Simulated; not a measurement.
**Energy profile**

The step: BH₃O₂ ([OH][BH][OH]) + CH₅N ([CH3][NH2]) → CH₆BNO₂ ([CH3][NH][B]([OH])[OH]) + H₂; bonds formed: H2–H5; dative contacts that become bonds: B1–N6; bonds broken: B1–H2, H5–N6 (atoms numbered as in the saddle structure below).

```xyz
13
angstrom
B -0.2104 -0.7224 0.6043
H 0.3790 -1.7387 -0.3718
O 0.2157 -1.0437 1.8836
O -1.5829 -0.6964 0.3581
H 0.8862 -0.8243 -0.4569
N 0.7287 0.3816 0.0059
C 0.2081 1.3693 -0.9157
H -0.3877 -1.6583 2.3055
H -1.8212 -0.6785 -0.5685
H 1.3808 0.7436 0.6894
H -0.5095 2.0460 -0.4433
H 1.0171 1.9584 -1.3510
H -0.3039 0.8636 -1.7397
```

Electronic energies by CCSD(T) at an estimated basis limit (MP2 extrapolated from triple and quadruple zeta, plus CCSD(T) − MP2 in triple zeta), on PBE0-D4/def2-TZVP structures; CH₈BNO₂, singlet; no counterpoise correction. Computed with an electronic-structure code (basis: def2-TZVPP and def2-QZVPP); correlated methods freeze the cores. Extrapolation: Hartree–Fock as exp(−7.88 √X), correlation as X^−2.97.

Problem. Give the profile in eV, counted from the separated reactants. (Judge from chemistry; the value comes from the calculation.)

Solution. Computed:
```
                                                                                                                                            point      eV
separated: BH₃O₂ (linked as [OH][BH][OH]; B1, H2, O3, O4, H8, H9; singlet) + CH₅N (linked as [CH3][NH2]; H5, N6, C7, H10, H11, H12, H13; singlet)   0.000
                                                                                                                                  start structure  -0.351
                                                                                                                                           saddle   1.478
                                                                                                                                    end structure  -0.763
            separated: CH₆BNO₂ (linked as [CH3][NH][B]([OH])[OH]; B1, O3, O4, N6, C7, H8, H9, H10, H11, H12, H13; singlet) + H₂ (H2, H5; singlet)  -0.731
```

T1 diagnostic: at most 0.013.

The step is the kind of exchange with an N–H group that builds nitride films in atomic layer and chemical vapour deposition.

For scale, one of the runs: CCSD(T)/def2-TZVPP, 267 basis functions, launched by `dft run in.yaml --threads 8 --pin off --events-out ev --progress --plain --max-ram 19148MiB`. The run took 100 s on 8 CPU threads of a Oxide Virtual Turin-like (shared host), with 7.3 GiB of host memory at its peak.
